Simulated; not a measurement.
Reactions of C₄H₇AlO (`[AlH2][CH]1C=COC1`).

Program: an electronic-structure code. Geometries: PBE0-D4/def2-TZVP. ΔE: electronic, gas phase. CCSD(T)/CBS is the MP2 limit (def2-TZVPP, def2-QZVPP) plus CCSD(T) − MP2 in def2-TZVPP, frozen cores. This one scheme is used for every species, atoms too. DFT in def2-TZVPP. No spin–orbit coupling; open shells (•) take unrestricted orbitals. Spin–orbit coupling would lower the free atoms: a little for Al, C, O. Each species was taken in one conformer, which may not be the lowest. Close contacts that the SMILES don't draw, and that count in the energies: H···Al 2.01 Å in `[AlH2][SiH2][SiH2][SiH3]`.

```
                                                                 reaction  CCSD/CBS(def2) (eV)  ωB97X-V (eV)  PBE-D4 (eV)
                             `[AlH2][CH]1C=COC1` → Al• + 4 C• + 7 H• + O•                51.92         53.05        54.38
           `[AlH2][CH]1C=COC1` + `CC(O)O` → `CC(O)[O][AlH2]` + `C1=COCC1`                -1.50         -1.44        -1.24
                       `[AlH2][CH]1C=COC1` + CH₄ → `CC1C=COC1` + `[AlH3]`                 0.37          0.40         0.58
                         `[AlH2][CH]1C=COC1` + H₂ → `C1=COCC1` + `[AlH3]`                -0.30         -0.25        -0.05
             `[AlH2][CH]1C=COC1` + `N=C=O` → `O=C=[N][AlH2]` + `C1=COCC1`                -1.68         -1.59        -1.35
               `[AlH2][CH]1C=COC1` + `CCCS` → `CCC[S][AlH2]` + `C1=COCC1`                -1.30         -1.23        -1.13
`[AlH2][CH]1C=COC1` + `C[SiH](N)Cl` → `C[SiH](Cl)[NH][AlH2]` + `C1=COCC1`                -1.21         -1.13        -0.96
    `[AlH2][CH]1C=COC1` + tert-butanol → `CC(C)(C)[O][AlH2]` + `C1=COCC1`                -1.52         -1.47        -1.28
`[AlH2][CH]1C=COC1` + trisilane → `[AlH2][SiH2][SiH2][SiH3]` + `C1=COCC1`                -0.28         -0.26        -0.35
```

(1) Give the CCSD(T)/CBS values in the same order. (Best estimate.)

Largest T1 diagnostic: 0.018, for Al•.

Results:

(1) The calculation gave: 52.85, -1.43, 0.43, -0.19, -1.58, -1.25, -1.15, -1.46, -0.27 eV.

Wall times of runs on species here (2 to 17 atoms): PBE-D4/def2-TZVPP single point (18 runs), 0.1 to 8 s each on 2 to 4 threads, plus one NVIDIA H100 GPU for one of the runs; CCSD(T)/def2-QZVPP single point (4 runs), 0.15 to 28 s each on 2 threads; MP2/def2-QZVPP single point (14 runs), 8.5 to 50 s each on 2 to 4 threads, plus one NVIDIA H100 GPU for one of the runs; CCSD(T)/def2-TZVPP single point (18 runs), 0.1 s to 19 min each on 2 to 4 threads, plus one NVIDIA H100 GPU for 3 of the runs. They ran on various AMD EPYC, Arm Neoverse and Intel Xeon processors (where recorded). Some hosts and some GPUs were shared, and the program was a development build.
